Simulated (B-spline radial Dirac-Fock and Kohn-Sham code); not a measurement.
**The Er-like isoelectronic sequence (68 electrons), Z = 80 to 89**

Calculated with a radial atomic solver, using Dirac-Fock energy differences between relaxed states, corrected for Breit and QED terms. Binding energies in eV, tabulated ground configurations ([Xe] 4f14 throughout). Electron correlation is not included.

```tsv
ion	2p1/2	3p3/2	3d5/2	4f5/2	outermost level	NIST ionisation energy
Hg¹²⁺	14452.2	3092.6	2535.7	335.9	274.9 (5p3/2)	276.9 ± 1.1
Tl¹³⁺	14966.3	3224.8	2653.4	378.6	305.1 (5p3/2)	306.9 ± 1.4
Pb¹⁴⁺	15493.6	3360.6	2774.2	423.1	336.5 (5p3/2)	338.1 ± 1.5
Bi¹⁵⁺	?	?	?	?	?	?
Po¹⁶⁺	16588.9	3642.5	3025.4	517.8	403.0 (5p3/2)	416 ± 21
At¹⁷⁺	17157.6	3788.6	3155.6	567.9	438.0 (5p3/2)	452 ± 22
Rn¹⁸⁺	17740.6	3938.2	3288.9	619.8	474.3 (5p3/2)	488 ± 25
Fr¹⁹⁺	18338.3	4091.2	3425.4	673.5	511.8 (5p3/2)	530 ± 30
Ra²⁰⁺	18951.2	4247.6	3564.9	729.0	550.5 (5p3/2)	570 ± 30
Ac²¹⁺	19579.5	4407.5	3707.4	786.3	590.4 (5p3/2)	610 ± 30
```

Q: Fill in the row of Bi¹⁵⁺.

A: 2p1/2 16034.3, 3p3/2 3499.8, 3d5/2 2898.2, 4f5/2 469.5, outermost 369.1 (5p3/2), NIST 370.2 ± 1.6 eV.

NIST's values are for the lowest levels; a dash marks a value that is missing or belongs to another shell. Their kind here: semi-empirical, theoretical.
